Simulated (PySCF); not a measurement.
## Computed data sheet: [RuCp(CO)2(H2O)]+ (`[O+]#[C-]->[Ru+2]1234(<-[OH2])(<-[C-]#[O+])<-[cH]5[cH]->1[cH]->2[cH-]->3[cH]->45`)

Species: [RuCp(CO)2(H2O)]+, C₇H₇O₃Ru (charge +1 and singlet state).
Bonds: Ru1–C2, Ru1–C3, Ru1–C4, Ru1–C5, Ru1–C6, Ru1–C12, Ru1–C14, Ru1–O16, C2–C3, C2–C6, C3–C4, C4–C5, C5–C6, C12–O13, C14–O15. Hydrogens: H7 on C2; H8 on C3; H9 on C4; H10 on C5; H11 on C6; H17, H18 on O16.

PBE0-D3(BJ)/def2-SVP geometry optimisation, gas phase, def2 core potentials past Kr (PySCF):

```yaml
Point_group: Cs
Rotational_constants_A_B_C: 1.182, 0.911, 0.802 GHz
```

CAM-B3LYP/def2-SVPD ground state and vertical TDDFT (core frozen in the response) (PySCF):

```yaml
HOMO_energy: -12.84 eV
LUMO_energy: -5.20 eV
HOMO–LUMO_gap: 7.64 eV
Lowest_singlet_excitation: 3.39 eV (366 nm, f = 0.007)
Strongest_line_among_the_10_lowest_singlet_transitions: S9 at 5.63 eV (220 nm, f = 0.047)
Lowest_triplet_excitation_Tamm–Dancoff: 2.78 eV
Static_isotropic_polarisability: 109.4 au
```

From PBE0/pcSseg-1 (def2-TZVP on Ru) ground state and GIAO shieldings (PySCF):

```yaml
Lowest_Mulliken_atomic_charge: -0.41 e on O16
Highest_Mulliken_atomic_charge: +0.34 e on C12/C14
13C_chemical_shifts_computed_TMS_as_zero_by_class: 217.1 (C12/C14), 93.6 (C2/C3/C4/C5/C6) ppm
1H_chemical_shifts_computed_TMS_as_zero_by_class: 5.45 (H7/H8/H9/H10/H11), 0.47 (H17/H18) ppm
Mayer_bond_orders_between_heavy_atoms: Ru1–C2 0.48, Ru1–C3 0.44, Ru1–C4 0.57, Ru1–C5 0.44, Ru1–C6 0.48, Ru1–C12 1.06, Ru1–C14 1.06, Ru1–O16 0.27, C2–C3 1.19, C2–C6 1.09, C3–C4 1.08, C4–C5 1.08, C5–C6 1.20, C12–O13 2.28, C14–O15 2.28
```

Monoisotopic mass of the ion (most abundant isotopes, electron mass counted): 240.9433 u.

No computed singlet falls in the visible range (750 to 380 nm, 1.65 to 3.26 eV); S1 lies 0.13 eV above its blue end. The vertical singlet–triplet gap S1 − T1 is 0.61 eV (TDDFT singlet less Tamm–Dancoff triplet; S1: HOMO→LUMO, weight 0.82; T1: HOMO→LUMO, weight 0.83). The largest Löwdin shares of the HOMO are 0.52 on Ru1, 0.08 on C2, 0.08 on C6 and 0.06 on C5. The polarisability is 16.22 Å³ as a volume (1 au = 0.148185 Å³). The principal polarisabilities are 90.1, 110.0 and 128.2 au; their mean is the isotropic value. With B = h/(8π²I), that is 505.379 GHz u Å² over I, the principal moments of inertia are 427.7, 554.5 and 629.8 u Å² (most abundant isotopes). The largest Löwdin shares of the LUMO are 0.41 on Ru1, 0.11 on O16, 0.07 on C14 and 0.06 on C12.

Geometry: PBE0-D3(BJ)/def2-SVP; no solvent or vibrations. Atoms past krypton carry effective core potentials; spin–orbit coupling is left out. Atoms bound to Ru lack the heavy atom's spin–orbit term in their shielding, so their NMR values are less reliable. NMR classes are plain means over equivalent atoms (diastereotopic ones count apart unless rotation or inversion swaps them), as if these changed places fast; in this geometry the members of some classes differ.

Wall-clock times with 18 atoms in the input: PBE0/pcSseg-1 Ru:def2-TZVP NMR shielding, 87 s; TDDFT CAM-B3LYP/def2-SVPD, 4.2 min; PBE0-D3(BJ)/def2-SVP geometry optimisation, 5.9 min. They ran on one thread of Arm Neoverse V2. The times give a sense of scale, and aren't a controlled comparison. The hosts were shared with other jobs, which can slow a run.
